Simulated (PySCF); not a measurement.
Run record: geometry optimisation, `CC(C)O[C@@H]1CC[AsH]C1`.

Computed with PBE0-D3(BJ)/def2-SVP geometry optimisation, gas phase (PySCF 2.14.0). Start geometry: GFN2-xTB. The input is one job of a driver script: a line of settings, then coordinates in Å.

Command:
```bash
OMP_NUM_THREADS=1 python probes_run.py task.json out
```

Input:
```
{"job": {"xc": "PBE0", "basis": "def2-SVP", "d3": "d3bj", "grid": 1, "shake": 0.01, "kind": "geom"}, "charge": 0, "multiplicity": 1}
C      1.991150     1.334710    -0.935670
C      1.682200    -0.026310    -0.347250
C      2.919050    -0.604840     0.297260
O      0.717670     0.054140     0.652660
C     -0.650900    -0.054690     0.191530
C     -1.578240     0.624190     1.215820
C     -3.007340     0.380560     0.787540
As    -3.068060    -1.393330    -0.127300
C     -1.123520    -1.490770     0.086690
H      2.358780     2.016540    -0.158380
H      1.050700     1.797930    -1.330090
H      2.704490     1.280630    -1.735910
H      1.327320    -0.687030    -1.158580
H      3.724480    -0.675730    -0.416270
H      3.251510     0.029890     1.122470
H      2.725360    -1.575360     0.715210
H     -0.759620     0.473960    -0.770340
H     -1.352270     1.687980     1.306480
H     -1.380520     0.151810     2.191200
H     -3.712320     0.410050     1.654450
H     -3.369080     1.156120     0.083170
H     -3.000590    -0.833720    -1.529170
H     -0.860970    -2.025350     0.962140
H     -0.653560    -2.011770    -0.774920
```

Output:
```
step   0  E = -2585.67057983  max force = 0.039980
step   1  E = -2585.67675164  max force = 0.009982
step   2  E = -2585.67711730  max force = 0.002124
step   3  E = -2585.67720063  max force = 0.001109
step   4  E = -2585.67724596  max force = 0.001415
step   5  E = -2585.67727271  max force = 0.000794
step   6  E = -2585.67728479  max force = 0.000429
optimisation converged
```

Energies in Eh; «max force» is the largest Cartesian gradient component in Eh/bohr.

How much energy does the optimisation release, in eV?

E(step 0) − E(last step) = 0.006705 Eh, which is 0.182 eV.

Give the first gradient maximum in eV/Å.

With 1 Eh/bohr = 51.422 eV/Å, 2.056 eV/Å.

Main results: final energy -2585.67728 Eh after 6 steps; dipole 1.29 D.

Give the final coordinates.

0.108 Å rms from the input after alignment:
```
atom  x, y, z in Å
C1     1.8279    1.4265   -0.9973
C2     1.6868    0.0505   -0.3628
C3     2.9715   -0.4169    0.2911
O4     0.6946    0.0596    0.6434
C5    -0.6317   -0.0678    0.2060
C6    -1.5542    0.4865    1.2859
C7    -3.0067    0.1827    0.9340
As8   -3.0215   -1.5210   -0.1250
C9    -1.0459   -1.5151   -0.0522
H10    2.1250    2.1628   -0.2344
H11    0.8807    1.7631   -1.4449
H12    2.5893    1.4193   -1.7922
H13    1.4066   -0.6791   -1.1494
H14    3.7980   -0.4465   -0.4341
H15    3.2467    0.2692    1.1070
H16    2.8400   -1.4205    0.7204
H17   -0.7898    0.5127   -0.7268
H18   -1.3744    1.5646    1.4223
H19   -1.2686   -0.0025    2.2325
H20   -3.6359    0.0636    1.8269
H21   -3.4593    0.9732    0.3184
H22   -3.0816   -0.8195   -1.4835
H23   -0.7269   -2.1384    0.7989
H24   -0.6182   -1.9440   -0.9697
```

Time: 6.2 min wall; peak memory 1.2 GiB. Hardware: one thread of an Arm Neoverse N1, no GPU, shared host with 64 logical CPUs at a one-minute load of 57.
Labels such as C1 count atoms from 1, the log's own numbers from 0.
